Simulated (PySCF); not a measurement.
`CCc1cccc(C(=O)O)c1`, C9H10O2

Geometry (Å), atoms numbered from 1 in this order:
```xyz
21

C     2.9665   -0.6133    0.2991
C     2.1715    0.2159   -0.7063
C     0.7514    0.4495   -0.2658
C     0.4089    1.5710    0.5003
C    -0.8954    1.7667    0.9515
C    -1.8880    0.8406    0.6463
C    -1.5617   -0.2847   -0.1176
C    -2.5725   -1.3087   -0.4852
O    -2.3441   -2.2901   -1.1478
O    -3.7943   -1.0405   -0.0014
C    -0.2518   -0.4731   -0.5666
H     4.0000   -0.7727   -0.0443
H     3.0067   -0.1142    1.2797
H     2.5024   -1.6001    0.4505
H     2.1691   -0.2930   -1.6837
H     2.6697    1.1866   -0.8617
H     1.1808    2.3072    0.7435
H    -1.1391    2.6518    1.5437
H    -2.9134    0.9813    0.9904
H    -4.3652   -1.7642   -0.2993
H    -0.0362   -1.3626   -1.1642
```

Method: quadratic response CAM-B3LYP/def2-SVPD first hyperpolarisability, Taylor convention, gas phase in PySCF. Geometry: PBE0-D3(BJ)/def2-SVP.

Problem. Give β for the processes computed.

Solution. In au, Taylor convention; the vector part is βᵢ = ⅓ Σⱼ (βᵢⱼⱼ + βⱼᵢⱼ + βⱼⱼᵢ); β∥ is 3/5 of the vector part along the dipole, the dipole points from − to +:
| process | λ (nm) | β vector norm | β∥ | β HRS | depolarisation ratio |
| --- | --- | --- | --- | --- | --- |
| static β(0;0,0) | ∞ | 232.8 | 107.3 | 115.2 | 3.23 |
| second harmonic β(−2ω;ω,ω) | 1907 | 254.8 | 118.1 | 124.3 | 3.34 |
| Pockels β(−ω;ω,0) | 1907 | 239.8 | 110.8 | – | – |
| second harmonic β(−2ω;ω,ω) | 1064 | 314.7 | 147.3 | 149.0 | 3.61 |
| Pockels β(−ω;ω,0) | 1064 | 256.4 | 118.9 | – | – |

Problem. Which lowest excitations, dipole and polarisabilities go with it?

Solution. S1 4.98 eV (f = 0.027); S2 5.27 eV (f = 0.000); S3 5.57 eV (f = 0.175); dipole 2.06 D; isotropic α 113.0 au static, 113.4 au at 1907 nm, 114.4 au at 1064 nm, 114.7 au at 953.5 nm, 118.9 au at 532 nm.

Timing: the PySCF run behind this (21 atoms in its input) took 1.8 min of wall time on one thread of Arm Neoverse V1, with a peak memory of 1.4 GiB. The host was shared with other jobs, which can slow a run.
